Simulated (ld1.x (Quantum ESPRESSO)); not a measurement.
An odd input for ld1.x (Quantum ESPRESSO) 7.5 (Th (Z = 90))

Command:

```bash
ld1.x < Th.in > Th.out
```

Input:

```
&input
   title='Th', zed=90., rel=1, dft='PBE', iswitch=3,
   config='[Ne] 5f0 6d3 7s1 7p0',
   nld=4, rlderiv=4.05, eminld=-5.0, emaxld=5.0, deld=0.02
 /
 &inputp
   pseudotype=2, tm=.true., lloc=-1, rcloc=2.55,
   nlcc=.true., new_core_ps=.true., rcore=0.45,
   file_pseudopw='Th.UPF', file_wfcaegen='ae.wfc', file_wfcncgen='nc.wfc', file_beta='beta', file_chi='chi'
 /
4
6S  1  0   2.00   0.00  2.80  2.80  0.0
6P  2  1   6.00   0.00  2.20  2.20  0.0
6D  3  2   3.00   0.00  3.75  3.75  0.0
5F  4  3   0.00   0.00  0.45  0.45  0.0
 &test
   configts(1)='5f0 6s2 6p6 6d3 7s1 7p0'
 /
```

Output:

```
Program LD1 v.7.5

 %%%%%%%%%%%%%%%%%%%%%%%%%%%%%%%%%%%%%%%%%%%%%%%%%%%%%%%%%%%%%%%%%%%%%%%%%%%%%%
     Error in routine ld1_setup (1):
     all electron wfc corresponding to pseudo-state 6S not found
 %%%%%%%%%%%%%%%%%%%%%%%%%%%%%%%%%%%%%%%%%%%%%%%%%%%%%%%%%%%%%%%%%%%%%%%%%%%%%%

     stopping ...
```

Task: This input was made by a single change from one that runs to its end. What was changed?

Result: The change: core typed as [Ne] in place of [Rn]. The program refuses the input: "ld1_setup: all electron wfc corresponding to pseudo-state 6S not found".
